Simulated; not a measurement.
`N#[C][GeH2][SH]` + CH₃OH → `C[O][GeH2][C]#N` + H₂S at 600 K and 1 bar (ligand exchange at a Ge–S bond).

Calculated with an electronic-structure code (gas phase, PBE0-D4/def2-TZVP geometries, no zero-point term in ΔE). CCSD(T)/CBS adds triple-zeta CCSD(T) − MP2 to the extrapolated MP2 energy (def2 sets, frozen cores). This one scheme is used for every species. For Ge outer-core shells are correlated without core-valence functions, which leaves a few kJ/mol of doubt a bond. Scalar relativity is left out up to krypton. Each species was taken in one conformer, which may not be the lowest.

```csv
species,CCSD(T)/CBS energy (Eh),H − E (kJ/mol),S (J/(mol·K))
`N#[C][GeH2][SH]`,-2568.44773,139.1,407.8
CH₃OH,-115.61712,163.6,277.3
`C[O][GeH2][C]#N`,-2285.08390,234.2,449.2
H₂S,-398.97279,60.8,230.9
```

H − E and S are ideal-gas, rigid-rotor, harmonic terms from PBE0-D4/def2-TZVP, for one conformer and one mirror image of each species. 1 Eh = 2625.50 kJ/mol, R = 8.31446 J/(mol·K).

Q: By hand: ΔE, ΔH, ΔS and ΔG.

A: ΔE = (-2285.08390) + (-398.97279) − (-2568.44773) − (-115.61712) = 0.00816 Eh = 21.4 kJ/mol. Δ(H − E) = 234.2 + 60.8 − 139.1 − 163.6 = -7.7, so ΔH = 13.7 kJ/mol. ΔS = 449.2 + 230.9 − 407.8 − 277.3 = -5.0 J/(mol·K). ΔG = 13.7 − 600 × (-5.0)/1000 = 16.7 kJ/mol.

Q: By hand: the equilibrium constant, and the temperature at which ΔG would vanish if ΔH and ΔS stayed fixed.

A: log₁₀ K = −ΔG/(RT ln 10) = -1.5. ΔH and −TΔS have one sign here, so there is no such temperature.

The number of gas molecules stays the same, so ΔS is small and ΔH decides. A doubt of 5 kJ/mol in ΔE shifts log₁₀ K by 0.4 here. Other conformers and mirror images would add mixing entropy, several J/(mol·K) or more a flexible species. Modes under 60 cm⁻¹, often nearly free rotors, make the harmonic entropy too high. These are equilibria of isolated gas molecules and say nothing of rates. Largest T1 diagnostic: 0.013 (customary marks: 0.02 for closed shells, 0.045 for open ones).

ΔS is within the doubt of such terms, so its sign, and with it that verdict, could turn.

Wall times of runs on species here (3 to 10 atoms): PBE0-D4/def2-TZVP relaxation (4 runs), 0.6 to 18 s each; PBE0-D4/def2-TZVP vibrational analysis (4 runs), 2.9 s to 2.3 min each. They ran on 2 to 4 threads of Intel Xeon 6975P-C (where recorded). Some hosts were shared, and the program was a development build.
